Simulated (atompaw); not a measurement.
Building the PAW (atompaw) potential for uranium (PBE, scalar-relativistic).

uranium (U), PAW, made with atompaw 4.2.0.5 (PBE, scalar-relativistic). Core [Xe] 4f14 5d10, reference 5f3 6s2 6p6 6d1 7s1 7p0 (charge +1). Waves: 6s (bound): rc 2.20 bohr; 7s (bound): rc 3.00 bohr; 6p (bound): rc 3.00 bohr; 7p (bound, empty): rc 3.00 bohr; 6d (bound): rc 3.00 bohr; 6d channel at 1.4 Ry: rc 3.00 bohr; 5f (bound): rc 3.00 bohr; 5f channel at 1.1 Ry: rc 3.00 bohr. Local part: bessel scheme, radius 2.65 bohr. Core correction: smooth core density matched at 2.25 bohr. Augmentation charge: besselshape compensation charge, radius 2.50 bohr; PAW radius 3.00 bohr; waves and projectors: custom polynom2 7 10 vanderbiltortho.

All-electron outer shells of the reference configuration (PBE, scalar-relativistic, ld1.x):

```tsv
shell	level (eV)	outermost node (bohr)	outermost maximum (bohr)
5p	-213.27	0.41	0.71
5d	-105.03	0.43	0.80
6s	-53.94	0.78	1.35
6p	-29.31	0.89	1.61
5f	-9.38	0.44	1.05
7s	-9.29	1.74	3.33
6d	-7.87	1.07	2.35
7p	-5.34	2.19	4.44
```

Calculated quality:

```json
{"Cutoffs needed": "25 Ry and 55 Ry (the cutoffs (Ry, on a coarse ladder) from which the occupation-weighted sum of valence levels, in a spherical-Bessel basis at the reference potential, stays within 10 and 1 mRy of its value at 400 Ry)", "Ghost test": "no extra level below or beside the all-electron valence levels (s, p, d, f tested) (spherical-Bessel basis up to 400 Ry, 20 bohr box)", "Lowest eigenvalue of the overlap operator": "0.37 (s channel)", "Overlap eigenvalues printed by atompaw (projector basis)": "0.246, 2, 2.7, 3.11, 28.8, 116, 5.45e+03, 2.52e+05", "Share of each valence orbital outside the PAW sphere": "6s 1 %, 7s 73 %, 6p 4 %, 7p 92 %, 6d 42 %, 5f 4 %"}
```

Generation and tests took about 11 s on one core of a shared server CPU.
